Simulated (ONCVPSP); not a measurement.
**Plane-wave convergence, ONCV potential for Es (Z = 99)**

* Element: Es (Z = 99)
* Generator: ONCVPSP 4.0.1
* Type: optimised norm-conserving Vanderbilt (ONCV)
* Functional: PW91
* Relativity: scalar-relativistic
* Frozen core: [Xe] 4f14 5d10
* Valence charge: 21
* Reference configuration: 5f11 6s2 6p6 (charge +2)
* Partial waves: 6s: rc 2.05 bohr, ncon 4, nbas 7, qcut 7.4 1/bohr, 3 projectors, debl 2.8 Ha; 6p: rc 2.30 bohr, ncon 4, nbas 8, qcut 5.4 1/bohr, 1 projector; d scattering state at 0.19 Ha: rc 1.75 bohr, ncon 4, nbas 8, qcut 5.5 1/bohr, 2 projectors, debl 3.1 Ha; 5f: rc 1.50 bohr, ncon 4, nbas 9, qcut 12 1/bohr, 3 projectors, debl 2.4 Ha
* Local potential: polynomial inside 1.45 bohr (lpopt 5, dvloc0 0 Ha)
* Core correction: none

In the s channel the program set the typed energies aside and used -2.678, 0.050, 2.850 Ha. In the d channel the program set the typed energies aside and used 0.050, 3.150 Ha.

Q: For each optimised wave give the share of its norm inside rc, the residual kinetic energy above qcut (Ha) and the cutoffs (Ha) for errors of 10, 1, 0.1 and 0.01 mHa per electron.

A:

```tsv
wave	norm inside rc	residual KE	10 mHa	1 mHa	0.1 mHa	0.01 mHa
6s	0.956	1.2e-07	12.9	16.7	19.9	22.5
s projector 2	0.076	1.0e-07	11.1	15.8	19.6	22.6
s projector 3	0.097	5.0e-07	14.8	19.4	22.5	25.1
6p	0.888	5.8e-06	4.6	6.5	11.6	14.2
d projector 1	0.103	4.9e-05	4.6	6.8	13.7	25.2
d projector 2	0.084	1.5e-03	8.0	27.4	94.8	109.8
5f	0.799	7.3e-07	47.2	55.4	61.6	66.7
f projector 2	0.057	9.3e-07	42.7	52.8	60.7	66.7
f projector 3	0.071	5.3e-06	46.8	56.9	64.5	70.5
```

The occupied waves need 55 Ha and 62 Ha for 1 and 0.1 mHa. Note: no bound ghost flagged; GHOST(+) flagged for s at 76.3 eV. 1 of 4 tests not solved or not reliable.

Run time: the ONCVPSP run behind this took 7.3 s on one thread (processor not recorded).
